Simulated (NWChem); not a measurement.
```tsv
	SMILES	formula	geometry optimised at
A	[Pb]([SiH3])[SiH3]	PbSi2H6, singlet	PBE0/def2-SVP
B	[SiH3][Si][SiH3]	Si3H6, singlet	PBE0/def2-SVP
C	[SiH3][Ge][SiH3]	GeSi2H6, singlet	PBE0/def2-SVP
D	[Sn]([SiH3])[SiH3]	SnSi2H6, singlet	PBE0/def2-SVP
```

Q: Rank by static isotropic polarisability, lowest first, as NWChem gives it at PBE/def2-SVPD; def2 core potentials past Kr.

A: B (102.9 bohr³), C (106.2 bohr³), D (120.4 bohr³), A (124.7 bohr³)
